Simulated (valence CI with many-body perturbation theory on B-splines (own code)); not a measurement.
**Ra VI in three bases**

Computed by valence CI with perturbative core correlation (CI+MBPT): five valence electrons over a frozen Dirac-Fock core [Xe] 4f14 5d10, a basis of 9 s, 9 p, 8 d, 6 f, 3 g, 1 h functions for each j, with the one-electron correlation potential Σ1, the two-electron term Σ2, the three-electron term Σ3, Breit, model QED; selected CI, second order for the rest, scaled by the run's own slope (own B-spline code, finite nucleus).

With an open or low-lying f shell, different configurations can be misplaced against each other by up to about 5,000 cm⁻¹. No measured spectrum was set against this ion. As an estimate, levels hold to about 250 cm⁻¹ or 0.2 % of their energy and the worst to 1 %, as in measured heavy ions of charge 2 to 7; those with d or f electrons hold less well. Among the levels kept, up to 1000 cm⁻¹ of a level comes from second order outside the variational space, and about a tenth of that is noise between levels of different J, which matters for small intervals.

The reference run has the lowest level (6s^2 6p1/2^2 6p3/2) J=3/2 and an ionisation energy of 64.9654 eV. Its largest variational space holds 20000 state functions.

Levels are named by their leading jj configuration (3d3/2^4 stands for four electrons in 3d with j = 3/2), which in mixed levels can hold well under half, so a name can repeat and another be missing. Letters in brackets count levels of one name in rising energy.

Changed runs:
A. basis 6 s, 6 p, 5 d, 3 f, 1 g
B. basis 5 s, 5 p, 4 d, 2 f

Excitation energies of the reference run in cm⁻¹, and shifts in cm⁻¹:

| Level | Reference | A | B |
| --- | --- | --- | --- |
| (6s^2 6p1/2 6p3/2^2) J=3/2 | 47209 | -91 | -328 |
| (6s^2 6p1/2 6p3/2^2) J=5/2 | 55106 | -21 | -26 |
| (6s^2 6p1/2 6p3/2^2) J=1/2 | 66829 | +49 | +349 |
| (6s^2 6p3/2^3) J=3/2 | 115394 | -38 | +29 |
| (5f5/2 6s^2 6p1/2^2) J=5/2 | 150699 | +606 | +1712 |
| (5f7/2 6s^2 6p1/2^2) J=7/2 | 156683 | +655 | +1799 |
| (6s^2 6p1/2^2 6d3/2) J=3/2 | 160609 | +48 | -77 |
| (6s 6p1/2^2 6p3/2^2) J=5/2 | 163615 | -118 | -468 |
| (6s^2 6p1/2^2 6d5/2) J=5/2 | 179185 | +66 | +54 |
| (6s 6p1/2^2 6p3/2^2) J=1/2 | 187751 | -76 | -138 |
| (6s 6p1/2^2 6p3/2^2) J=3/2 | 188820 | -54 | -164 |
| (5f5/2 6s^2 6p1/2 6p3/2) J=7/2 [a] | 195084 | +438 | +1336 |
| Ionisation energy (eV) | 64.9654 | -0.0345 | -0.1378 |

Cost: 3 timed runs behind this took 4 to 7.6 min of wall time each, on one thread of Intel Xeon Platinum 8259CL (Skylake/Cascade Lake). The hosts were shared, so the times are rough.
